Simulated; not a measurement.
Compare A (`C/C(O)=C/Br`) with its isomer B (`OC/C=C/Br`).

Computed with an electronic-structure code on PBE0-D4/def2-TZVP structures; ΔE is electronic, products minus reactants. CBS: MP2 limit from def2 TZ/QZ plus the TZ coupled-cluster correction, frozen cores. Double bonds are as drawn, so ΔE can hold a change between cis and trans. Functionals use def2-TZVPP. B3LYP here is the variant with VWN-RPA as its local correlation; programs differ in this. For Br outer-core shells are correlated without core-valence functions, which leaves a few kJ/mol of doubt a bond. Scalar relativity is left out up to krypton. Each species was taken in one conformer, which may not be the lowest.

A:

```xyz
10

C     0.523    1.247   -0.075
C     0.136   -0.182    0.056
O     1.168   -0.972    0.397
C    -1.108   -0.616   -0.145
Br   -1.536   -2.443    0.038
H     1.302    1.353   -0.835
H     0.933    1.610    0.871
H    -0.332    1.862   -0.353
H     0.847   -1.883    0.465
H    -1.932    0.023   -0.418
```

B:

Z-matrix (Å, degrees):
```
C
C 1 1.494
O 1 1.413 2 112.0
H 1 1.098 2 110.1 3 -124.9
H 1 1.094 2 109.9 3 116.9
C 2 1.322 1 122.2 3 121.3
H 2 1.086 1 117.0 3 -57.3
H 3 0.961 1 108.0 2 -56.9
Br 6 1.879 2 123.7 1 -179.6
H 6 1.083 2 123.5 1 0.9
```

Question: Which is lower in electronic energy at CCSD(T)/CBS, and by how much? (Best estimate.)

Answer: the program gave: A, by 11.9 kcal/mol.

Question: Give E(B) − E(A) in kcal/mol with CCSD(T)/def2-TZVPP, B3LYP, PBE-D4, B2PLYP, HF/def2-TZVPP, MP2/def2-TZVPP, CCSD/def2-TZVPP. (Best estimate.)

Answer: The calculation gave: CCSD(T)/def2-TZVPP 11.7, B3LYP 11.8, PBE-D4 13.7, B2PLYP 12.1, HF/def2-TZVPP 10.2, MP2/def2-TZVPP 12.6, CCSD/def2-TZVPP 11.2. None reverses the order clearly.

Question: Does the order hold for the free energy at 298.15 K (harmonic terms from PBE0-D4)? (An estimate is asked.)

Answer: Computed: Yes: G(B) − G(A) = +11.7 kcal/mol, for one conformer each.

Largest T1 diagnostic: 0.011.

Leaving LDA and LC-ωPBE aside and taking each functional with its dispersion term where it has one, the values, not all of them listed here, spread over 2.0 kcal/mol, from B2PLYP to r2SCAN-D4. LDA lies +3.1 kcal/mol from PBE without D4. At CCSD(T), def2-SVP lies +0.9 kcal/mol from the extrapolated value and def2-TZVPP −0.2 kcal/mol.

Wall-clock times of runs on species here (10 atoms): LC-wPBE/def2-TZVPP single point (2 runs), 2.7 s each; PBE-D4/def2-TZVPP single point (2 runs), 2.7 to 4 s each; r2SCAN-D4/def2-TZVPP single point (2 runs), 5.5 to 8.5 s each; CCSD(T)/def2-SVP single point (2 runs), 9.5 to 10 s each; PBE0-D4/def2-TZVP vibrational analysis (2 runs), 2.5 to 3.1 min each; CCSD(T)/def2-TZVPP single point (2 runs), 4.5 to 6.1 min each. They ran on 4 threads of Arm Neoverse N1 or Arm Neoverse V1 (where recorded). Some hosts were shared with other jobs. The program was a development build.
